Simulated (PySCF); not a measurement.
The vertical singlet excitations below were computed for one of the candidates. The calculation used TDDFT CAM-B3LYP/def2-SVPD, vertical, gas phase, core orbitals frozen in the response in PySCF. Geometries: GFN2-xTB, one conformer each.

```tsv
state	λ (nm)	f
S1	244.7	0.0001
S2	209.6	0.0000
S3	204.6	0.107
S4	182.7	0.0000
S5	169.1	0.173
S6	168.4	0.0005
S7	167.6	0.033
S8	161.2	0.020
```

Problem. Which structure fits? All have the formula C6H7ClO2.
A. `C(C#CC(OC)=O)CCl`
B. `CCOC(=O)C#CCCl`
C. `O=C1CC(=O)[C@H](CCl)C1`

Solution. A. Its S1, at 5.07 eV, is the highest among the candidates; the nearest of the others has S1 at 4.80 eV. S1 is HOMO→LUMO (89%). Löwdin shares by element: HOMO carbon 50% or more, oxygen 26% or more, chlorine 7% (atoms not listed hold the other 18%); LUMO carbon 58% or more, oxygen 21% or more (atoms not listed hold the other 21%). At the same level the other candidates give, for their lowest levels:
- `CCOC(=O)C#CCCl`: 258 nm (f 0.000); 219 nm (f 0.010); 213 nm (f 0.159); 191 nm (f 0.004); 188 nm (f 0.000); T1 4.41 eV; HOMO -9.61, LUMO -0.63 eV
- `O=C1CC(=O)[C@H](CCl)C1`: 302 nm (f 0.000); 283 nm (f 0.000); 200 nm (f 0.002); 188 nm (f 0.001); 177 nm (f 0.004); T1 3.63 eV; HOMO -9.02, LUMO -0.58 eV

The values belong to the conformer `[CH3:1][O:2][C:3](=[O:4])[C:5]#[C:6][CH2:7][CH2:8][Cl:9]`: C1–O2–C3–O4 0°, C6–C7–C8–Cl9 180°.
Triplets come from the Tamm–Dancoff approximation.

Time and hardware: 3 timed runs behind this (TDDFT CAM-B3LYP/def2-SVPD; inputs of 16 atoms) took 86 s to 2.9 min of wall time each, on one thread of Arm Neoverse N1 or Intel Xeon at 2.5 GHz (where recorded). Some hosts were shared with other jobs.
